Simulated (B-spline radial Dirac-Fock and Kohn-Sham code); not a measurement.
**Kohn-Sham estimates against Dirac-Fock for the levels of No⁴⁺**

System: nobelium as No⁴⁺, [Rn] 5f12.

The density-functional columns are spherical, spin-unpolarised Dirac-Kohn-Sham results without Breit or QED terms: −ε is minus the orbital energy of the initial state and ΔSCF the difference of two total energies. The reference in the last column comes from ΔSCF Dirac-Fock with Breit, self-energy and vacuum polarisation, finite nucleus, configuration average. All numbers are from a radial B-spline solver, in eV; a selection of levels is shown. For the 1s level of heavy atoms much of the gap between ΔSCF and the reference is the Breit and QED part, -1065.5 eV here; for other levels the error of the functional can be larger.

```tsv
level	PBE −ε	PBE ΔSCF	LDA −ε	LDA ΔSCF	Dirac-Fock
1s	149517.4	150445.0	149411.5	150334.9	149257.7
2s	29125.6	29306.2	29107.1	29288.1	29289.4
2p1/2	28239.6	28481.6	28229.7	28471.8	28314.4
2p3/2	21753.7	21926.3	21750.6	21923.5	21908.9
3s	7619.1	7673.6	7614.2	7668.8	7743.2
3p1/2	7201.6	7261.5	7199.3	7259.4	7297.8
3p3/2	5667.4	5716.1	5666.9	5715.7	5771.0
3d3/2	5011.3	5070.8	5011.6	5071.2	5089.5
3d5/2	4721.3	4777.3	4721.7	4777.8	4804.0
4s	2085.9	2109.8	2083.8	2107.8	2162.1
4p1/2	1889.3	1913.6	1888.4	1912.7	1954.0
4p3/2	1469.1	1490.3	1468.4	1489.7	1532.5
4d3/2	1159.6	1181.2	1159.6	1181.3	1207.6
4d5/2	1085.9	1106.8	1085.9	1106.9	1133.6
5s	519.8	532.4	520.2	532.8	552.3
5p1/2	437.3	449.7	437.9	450.3	463.9
5p3/2	326.4	337.8	326.3	337.7	354.7
5d3/2	205.6	216.5	205.8	216.6	223.8
5d5/2	189.2	199.9	189.3	200.0	207.4
5f	53.50	62.64	53.78	62.91	59.90
6s	109.8	118.1	110.2	118.5	121.1
6p1/2	84.05	91.89	84.53	92.39	90.99
6p3/2	65.19	72.18	65.57	72.58	71.03
```

**Question.** Order the estimates of the K (1s) level by their distance from the Dirac-Fock value, nearest first.
A. PBE −ε
B. LDA ΔSCF
C. PBE ΔSCF
D. LDA −ε

**Answer.** D (153.8 eV), A (259.7 eV), B (1077.2 eV), C (1187.2 eV).

An eigenvalue near the reference for a deep level is a cancellation of errors: it lacks relaxation, carries self-interaction and omits Breit and QED terms.

Values without a named source are computed, but for edge energies of neutral atoms, which are taken from tables.

Timing: one of the runs behind this took 17 s (wall time) on one thread of Arm Neoverse V1. The host was shared, so the time is rough.
